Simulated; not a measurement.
Input (B97M-V/def2-TZVPD):

Input:
```yaml
crystal:
  periodic: [false, false, false]
  atoms:
    - {symbol: Sb, position_ang: [-0.00000000, -0.00000000, -0.03312522]}
    - {symbol: H, position_ang: [0.00000000, 0.00000000, 1.68938604]}
basis:
  gaussian:
    orbitals: def2-TZVPD
hamiltonian:
  xc: {name: B97M-V}
magnetization: {spin_polarized: true, initial_magnetization: 2}
output: {forces: true}
```

End of the output:

```
integrals: 0.02 GiB planned
464 factors; their error is unknown
mean field: 0.24 GiB planned
mean field evaluation 1: about -6552.2458 eV, gradient 6.9e0 eV
mean field evaluation 2: about -6552.2722 eV, gradient 7.8e0 eV
mean field evaluation 4: about -6552.6745 eV, gradient 3.4e-1 eV
mean field evaluation 8: about -6552.6708 eV, gradient 9.4e-3 eV
mean field -6552.67075247 eV, -240.8062085935 hartree, gradient 8.1e-5 eV, S^2 2.004648; 0 other end points of the search recorded, 0 dependent functions left out
the calculation of the forces begins
reference -6552.67079773 eV, -240.8062102569 hartree; 13, 11 occupied and 52, 54 virtual orbitals, 464 factors
Total energy: -6552.67079773 eV, -240.8062102569 hartree
Atom 0 at    -0.000000    -0.000000    -0.033125 Å, force    -0.000000    -0.000000    -0.062098 eV/Å
Atom 1 at     0.000000     0.000000     1.689386 Å, force     0.000000    -0.000000     0.062098 eV/Å
Dipole moment:    -0.000000     0.000000    -0.080619 e Å
```
